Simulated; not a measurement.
Isolated molecules relaxed with PBE0-D4/def2-TZVP; ΔE leaves out vibrations. CBS: MP2 limit from def2 TZ/QZ plus the TZ coupled-cluster correction, frozen cores. This one scheme is used for every species. DFT in def2-TZVPP. For Ge outer-core shells are correlated without core-valence functions, which leaves a few kJ/mol of doubt a bond. Scalar relativity is left out up to krypton. Each species was taken in one conformer, which may not be the lowest.

`C[S][GeH2][CH3]` + `C[SiH2]O` → `C[SiH2][O][GeH2][CH3]` + CH₃SH  (ligand exchange at a Ge–S bond)

```csv
species,PBE energy (Eh)
`C[S][GeH2][CH3]`,-2555.67877
`C[SiH2]O`,-406.24600
`C[SiH2][O][GeH2][CH3]`,-2523.42435
CH₃SH,-438.49541
```

Q: Work out ΔE.

A: ΔE = (-2523.42435) + (-438.49541) − (-2555.67877) − (-406.24600) = 0.00501 Eh = +13.2 kJ/mol. CCSD(T)/CBS gives +3.0 kJ/mol.

Largest T1 diagnostic among the species: 0.011.

In def2-TZVPP, CCSD(T) changes the Hartree–Fock value by +11.6 kJ/mol (the triples alone add +2.2 kJ/mol) and MP2 changes it by +15.9 kJ/mol.

Wall-clock times of runs on species here: PBE0-D4/def2-TZVP vibrational analysis (3 runs), 7.5 s to 2.1 min each. They ran on 2 to 4 threads of AMD EPYC 9R45 or Intel Xeon 6975P-C (where recorded). Some shared hosts; development build.
